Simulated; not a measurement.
The numbers below are computed, except where a source is named.
H, configuration 1s0.75 2p0.25 (fractional occupations, a model configuration). Code: a radial shooting solver on a logarithmic mesh with Libxc functionals. Model: scalar-relativistic Kohn-Sham, B86b exchange with PBE correlation, spin-polarised, spherical densities, point nucleus; open shells are filled with parallel spins first.

Normalised radial functions P(r) = r R(r), r in bohr:

r         1s up    2s up   2p up
0.06166  0.1246   0.0248  0.0003
0.07532  0.1500   0.0298  0.0005
0.09273  0.1814   0.0361  0.0007
0.1142   0.2184   0.0434  0.0010
0.1406   0.2616   0.0519  0.0015
0.1717   0.3093   0.0613  0.0023
0.2114   0.3654   0.0723  0.0034
0.2603   0.4274   0.0843  0.0050
0.3179   0.4913   0.0965  0.0072
0.3914   0.5598   0.1092  0.0105
0.4819   0.6263   0.1209  0.0152
0.5933   0.6853   0.1298  0.0217
0.7247   0.7281   0.1340  0.0303
0.8922   0.7503   0.1312  0.0422
1.099    0.7420   0.1182  0.0578
1.342    0.7004   0.0936  0.0768
1.652    0.6218   0.0538  0.1008
2.034    0.5136  -0.0009  0.1293
2.504    0.3897  -0.0679  0.1617
3.059    0.2716  -0.1395  0.1953
3.766    0.1656  -0.2137  0.2306
4.636    0.0868  -0.2776  0.2627
5.663    0.0391  -0.3234  0.2899
6.972    0.0142  -0.3550  0.3174
8.585    0.0040  -0.3438  0.3194
10.57    0.0008  -0.2836  0.2830
12.91    0.0001  -0.2023  0.2232
15.89    0.0000  -0.1194  0.1512
19.57    0.0000  -0.0566  0.0851
23.9     0.0000  -0.0213  0.0393
29.43    0.0000  -0.0056  0.0133

1s up: eigenvalue -9.876 eV, 0 radial nodes, <r> = 1.45 bohr, 90 % of the charge inside 2.59 bohr. 2s up (empty): eigenvalue -0.933 eV, 1 radial node at r = 2.03 bohr, <r> = 8.59 bohr, 90 % of the charge inside 13.2 bohr. 2p up: eigenvalue -0.616 eV, 0 radial nodes, <r> = 9.22 bohr, 90 % of the charge inside 14.8 bohr.

Run time: the run behind this took 0.07 s on one thread (processor not recorded).
